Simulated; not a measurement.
Input (PBE0/def2-TZVPD):

Input:
```yaml
crystal:
  periodic: [false, false, false]
  atoms:
    - {symbol: Cl, position_ang: [-0.00000000, -0.00000000, -1.35630350]}
    - {symbol: Ge, position_ang: [0.00000000, 0.00000000, 0.72053623]}
basis:
  gaussian:
    orbitals: def2-TZVPD
hamiltonian:
  xc: {name: PBE0}
total_charge: 1
output: {forces: true}
```

End of the output:

```
integrals: 0.03 GiB planned
734 factors; their error is unknown
mean field: 0.30 GiB planned
mean field evaluation 1: about -69016.9512 eV, gradient 4.5e1 eV
mean field evaluation 2: about -68966.4519 eV, gradient 1.3e2 eV
mean field evaluation 4: about -69022.2797 eV, gradient 6.2e0 eV
mean field evaluation 8: about -69022.3634 eV, gradient 1.2e-1 eV
mean field evaluation 16: about -69022.6241 eV, gradient 1.3e-5 eV
mean field -69022.62408743 eV, -2536.5346499979 hartree, gradient 1.3e-5 eV, S^2 0.000000; 0 other end points of the search recorded, 0 dependent functions left out
the calculation of the forces begins
reference -69022.62410897 eV, -2536.5346507897 hartree; 24, 24 occupied and 76, 76 virtual orbitals, 734 factors
Total energy: -69022.62410897 eV, -2536.5346507897 hartree
Atom 0 at    -0.000000    -0.000000    -1.356304 Å, force     0.000000     0.000000     0.352264 eV/Å
Atom 1 at     0.000000     0.000000     0.720536 Å, force    -0.000000     0.000000    -0.352264 eV/Å
Dipole moment:    -0.000000    -0.000000     0.476663 e Å
```
